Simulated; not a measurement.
Values are calculated unless marked as measured or tabulated.
Coulomb parameter of the 5f shell of the americium ion Am3+ in the model configuration [Rn] 5f5 7p1, as a second difference U = [E(n + 0.5) + E(n - 0.5) - 2 E(n)] / (0.5)^2 with all orbitals relaxed. "Bare": the charge of the atom changes with n. "Screened": the 7p shell takes up the change at fixed total charge, which measures U(5f,5f) + U(7p,7p) - 2 U(5f,7p). Code: a radial shooting solver on a logarithmic mesh with Libxc functionals. Model: scalar-relativistic Kohn-Sham, r2SCAN, spin-unpolarised, spherical densities, finite nucleus; meta-GGA in the generalised Kohn-Sham scheme; Fermi nuclear charge, rms radius 5.9048 fm.

start: configuration [Rn] 5f5 7p1; E - E(n) (eV) 0.000
bare +0.5: configuration [Rn] 5f5.5 7p1; E - E(n) (eV) -16.563
bare -0.5: configuration [Rn] 5f4.5 7p1; E - E(n) (eV) 20.301
screened +0.5: configuration [Rn] 5f5.5 7p0.5; E - E(n) (eV) -8.513
screened -0.5: configuration [Rn] 5f4.5 7p1.5; E - E(n) (eV) 9.852

U(bare) = 14.954 eV, U(screened by 7p) = 5.356 eV, against the Slater integral F0(5f,5f) = 20.780 eV with frozen orbitals.

Time and hardware: 5 timed runs behind this took 0.22 s of wall time each, on one thread (processor not recorded).
